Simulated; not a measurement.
`CC(C)I` + `[NH2][In]([Cl])[Cl]` → `CC(C)[NH][In]([Cl])[Cl]` + HI  (substitution at a C–I bond)

Program: an electronic-structure code. Geometries: PBE0-D4/def2-TZVP. ΔE: electronic, gas phase. CCSD(T)/CBS adds triple-zeta CCSD(T) − MP2 to the extrapolated MP2 energy (def2 sets, frozen cores). Functionals use def2-TZVPP. B3LYP here is the variant with VWN-RPA as its local correlation; programs differ in this. HSE06 is defined as in plane-wave codes. def2 core potentials past Kr. For I, In outer-core shells are correlated without core-valence functions, which leaves a few kJ/mol of doubt a bond. Each species was taken in one conformer, which may not be the lowest.

```json
{"level": "LDA (SPW92)", "ΔE (kJ/mol)": "13.9", "difference from CCSD(T)/CBS": "-15.8"}
{"level": "PBE-D4", "ΔE (kJ/mol)": "26.6", "difference from CCSD(T)/CBS": "-3.1"}
{"level": "revPBE-D4", "ΔE (kJ/mol)": "24.6", "difference from CCSD(T)/CBS": "-5.1"}
{"level": "BLYP-D4", "ΔE (kJ/mol)": "26.4", "difference from CCSD(T)/CBS": "-3.3"}
{"level": "r2SCAN-D4", "ΔE (kJ/mol)": "27.0", "difference from CCSD(T)/CBS": "-2.7"}
{"level": "B97M-V", "ΔE (kJ/mol)": "22.5", "difference from CCSD(T)/CBS": "-7.2"}
{"level": "PBE0-D4", "ΔE (kJ/mol)": "25.7", "difference from CCSD(T)/CBS": "-4.0"}
{"level": "r2SCANh-D4", "ΔE (kJ/mol)": "26.8", "difference from CCSD(T)/CBS": "-2.9"}
{"level": "r2SCAN0-D4", "ΔE (kJ/mol)": "26.5", "difference from CCSD(T)/CBS": "-3.2"}
{"level": "HSE06-D4", "ΔE (kJ/mol)": "26.3", "difference from CCSD(T)/CBS": "-3.4"}
{"level": "BHLYP-D4", "ΔE (kJ/mol)": "25.0", "difference from CCSD(T)/CBS": "-4.7"}
{"level": "CAM-B3LYP-D4", "ΔE (kJ/mol)": "20.5", "difference from CCSD(T)/CBS": "-9.2"}
{"level": "ωB97M-V", "ΔE (kJ/mol)": "24.5", "difference from CCSD(T)/CBS": "-5.2"}
{"level": "B2PLYP", "ΔE (kJ/mol)": "31.3", "difference from CCSD(T)/CBS": "1.6"}
{"level": "PBE-QIDH", "ΔE (kJ/mol)": "28.6", "difference from CCSD(T)/CBS": "-1.1"}
{"level": "PBE", "ΔE (kJ/mol)": "31.5", "difference from CCSD(T)/CBS": "1.8"}
{"level": "revPBE", "ΔE (kJ/mol)": "37.8", "difference from CCSD(T)/CBS": "8.1"}
{"level": "BLYP", "ΔE (kJ/mol)": "35.4", "difference from CCSD(T)/CBS": "5.7"}
{"level": "r2SCAN", "ΔE (kJ/mol)": "29.2", "difference from CCSD(T)/CBS": "-0.5"}
{"level": "PBE0", "ΔE (kJ/mol)": "30.3", "difference from CCSD(T)/CBS": "0.6"}
{"level": "B3LYP", "ΔE (kJ/mol)": "32.7", "difference from CCSD(T)/CBS": "3.0"}
{"level": "r2SCANh", "ΔE (kJ/mol)": "29.1", "difference from CCSD(T)/CBS": "-0.6"}
{"level": "r2SCAN0", "ΔE (kJ/mol)": "28.9", "difference from CCSD(T)/CBS": "-0.8"}
{"level": "HSE06", "ΔE (kJ/mol)": "30.7", "difference from CCSD(T)/CBS": "1.0"}
{"level": "BHLYP", "ΔE (kJ/mol)": "29.8", "difference from CCSD(T)/CBS": "0.1"}
{"level": "CAM-B3LYP", "ΔE (kJ/mol)": "25.2", "difference from CCSD(T)/CBS": "-4.5"}
{"level": "RPA@PBE/def2-TZVPP", "ΔE (kJ/mol)": "20.7", "difference from CCSD(T)/CBS": "-9.0"}
{"level": "HF/def2-SVP", "ΔE (kJ/mol)": "9.8", "difference from CCSD(T)/CBS": "-19.9"}
{"level": "MP2/def2-SVP", "ΔE (kJ/mol)": "4.5", "difference from CCSD(T)/CBS": "-25.2"}
{"level": "CCSD/def2-SVP", "ΔE (kJ/mol)": "-1.7", "difference from CCSD(T)/CBS": "-31.4"}
{"level": "CCSD(T)/def2-SVP", "ΔE (kJ/mol)": "-2.6", "difference from CCSD(T)/CBS": "-32.3"}
{"level": "HF/def2-TZVPP", "ΔE (kJ/mol)": "31.7", "difference from CCSD(T)/CBS": "2.0"}
{"level": "MP2/def2-TZVPP", "ΔE (kJ/mol)": "30.8", "difference from CCSD(T)/CBS": "1.1"}
{"level": "CCSD/def2-TZVPP", "ΔE (kJ/mol)": "23.3", "difference from CCSD(T)/CBS": "-6.4"}
{"level": "CCSD(T)/def2-TZVPP", "ΔE (kJ/mol)": "23.4", "difference from CCSD(T)/CBS": "-6.3"}
{"level": "HF/def2-QZVPP", "ΔE (kJ/mol)": "31.8", "difference from CCSD(T)/CBS": "2.1"}
{"level": "MP2/def2-QZVPP", "ΔE (kJ/mol)": "34.4", "difference from CCSD(T)/CBS": "4.7"}
{"level": "SCS-MP2/def2-QZVPP", "ΔE (kJ/mol)": "33.6", "difference from CCSD(T)/CBS": "3.9"}
{"level": "MP2/CBS(def2)", "ΔE (kJ/mol)": "37.1", "difference from CCSD(T)/CBS": "7.4"}
{"level": "CCSD/CBS(def2)", "ΔE (kJ/mol)": "29.6", "difference from CCSD(T)/CBS": "-0.1"}
{"level": "CCSD(T)/CBS", "ΔE (kJ/mol)": "29.7", "difference from CCSD(T)/CBS": "0"}
```

**Question.** What do rigid-rotor, harmonic-oscillator terms from PBE0-D4/def2-TZVP frequencies (298.15 K, 1 bar) make of the CCSD(T)/CBS value? (Estimate.)

**Answer.** The program gave: ΔZPE = -9.2 kJ/mol, ΔH = +22.7 kJ/mol, ΔS = -21 J/(mol·K), ΔG = +28.9 kJ/mol. Modes under 50 cm⁻¹ make the entropy rough.

Largest T1 diagnostic among the species: 0.013.

From BLYP to BHLYP (50 % exact exchange), in def2-TZVPP and without D4, ΔE moves by −5.7 kJ/mol. At CCSD(T), def2-SVP lies −32.3 kJ/mol from the extrapolated value and def2-TZVPP −6.3 kJ/mol.

CCSD(T)/CBS has its own doubt, a few kJ/mol and more with outer-core shells, so smaller differences from it don't rank the levels.

Wall times of runs on species here (2 to 15 atoms): revPBE-D4/def2-TZVPP single point (4 runs), 0.3 to 9 s each on 2 to 4 threads, plus one NVIDIA H100 GPU for one of the runs; PBE0-D4/def2-TZVPP single point (4 runs), 0.35 to 11 s each on 2 to 4 threads, plus one NVIDIA H100 GPU for one of the runs; r2SCAN0-D4/def2-TZVPP single point (4 runs), 0.6 to 9 s each on 2 to 4 threads, plus one NVIDIA H100 GPU for one of the runs; HSE06-D4/def2-TZVPP single point, 6 s on 2 threads; wB97M-V/def2-TZVPP single point (4 runs), 1.2 to 21 s each on 2 to 4 threads, plus one NVIDIA H100 GPU for one of the runs; PBE0-D4/def2-TZVP vibrational analysis (4 runs), 3.6 s to 3.3 min each on 2 to 4 threads, plus one NVIDIA H100 GPU for one of the runs. They ran on AMD EPYC 7R13 or Arm Neoverse V2 (where recorded). Some hosts and some GPUs were shared, and the program was a development build.
